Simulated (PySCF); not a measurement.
This PySCF input asks for the NMR shieldings of `InChI=1S/C6H9GeNO2/c1-8-7-5-2-3-10-6(9)4-5/h2H,1,3-4,7H2`; the geometry comes from GFN2-xTB.

```python
import basis_set_exchange as bse
import numpy as np
from pyscf import gto, dft
from pyscf.prop import nmr

atoms = """
C     2.587600    0.042591   -1.576918
N     2.889440    0.058648   -0.362003
Ge    1.836095    0.006268    1.125687
C    -0.096312   -0.000768    0.759789
C    -0.901838    1.042260    0.929724
C    -2.294563    0.932523    0.390104
O    -2.285906    0.347071   -0.910756
C    -1.477005   -0.691566   -1.136774
O    -1.367927   -1.160715   -2.236039
C    -0.702736   -1.187414    0.074207
H     3.384936    0.077651   -2.316312
H     1.571893   -0.006092   -1.981874
H     2.232837    1.214696    1.916928
H     2.269305   -1.247609    1.823768
H    -0.589900    1.963581    1.393888
H    -2.773691    1.904661    0.264719
H    -2.917271    0.312875    1.053036
H    -1.417002   -1.680511    0.743168
H     0.042239   -1.918900   -0.243924
"""
names = dict.fromkeys(["C", "N", "Ge", "O", "H"], "pcSseg-1")
basis = {el: gto.basis.parse(bse.get_basis(n, elements=[el], fmt="nwchem")) for el, n in names.items()}
mol = gto.M(atom=atoms, basis=basis, charge=0, verbose=0)
mf = dft.RKS(mol, xc="PBE0")
mf.grids.level = 2
mf.grids.alignment = dft.numint.BLKSIZE   # the property module wants whole blocks of grid points
mf.conv_tol = 1e-9
mf.kernel()

calc = nmr.RKS(mf)   # GIAO
C = mf.mo_coeff
Co = C[:, mf.mo_occ > 0]
resp = mf.gen_response(singlet=True, hermi=2)
def vind(x):   # induced exchange potential for any number of trial vectors
    d = np.einsum("pi,xij,qj->xpq", C, 2 * x.reshape(-1, C.shape[1], Co.shape[1]), Co, optimize=True)
    return np.einsum("xpq,pi,qj->xij", resp(d - d.transpose(0, 2, 1)), C, Co, optimize=True).ravel()
mo1, _ = nmr.rhf.solve_mo1(calc, with_cphf=vind)
sigma = calc.kernel(mo1)
for i, s in enumerate(sigma):   # ppm
    print("%2d %-2s %9.2f" % (i, mol.atom_pure_symbol(i), np.trace(s) / 3))
```

Task: Give the expected output.

Result: 
```
 0 C      11.07
 1 N    -155.46
 2 Ge   1424.31
 3 C      37.85
 4 C      40.66
 5 C     117.57
 6 O     132.30
 7 C      13.99
 8 O    -117.45
 9 C     144.50
10 H      22.77
11 H      23.17
12 H      26.62
13 H      26.57
14 H      24.95
15 H      26.75
16 H      26.70
17 H      28.76
18 H      28.45
```

These numbers come from an equivalent density-fitted implementation of the same equations, which agrees with the script to about 0.01 ppm for H and up to a few tenths of a ppm for heavy atoms, so last digits may differ.

Relativistic effects, spin–orbit coupling among them, are left out; they matter for Ge and for the light atoms bonded to it.

Size and cost of the density-fitted run: 239 basis functions, 59 s wall time on 1 thread of an Arm Neoverse V2, shared host; peak memory 1.1 GiB.
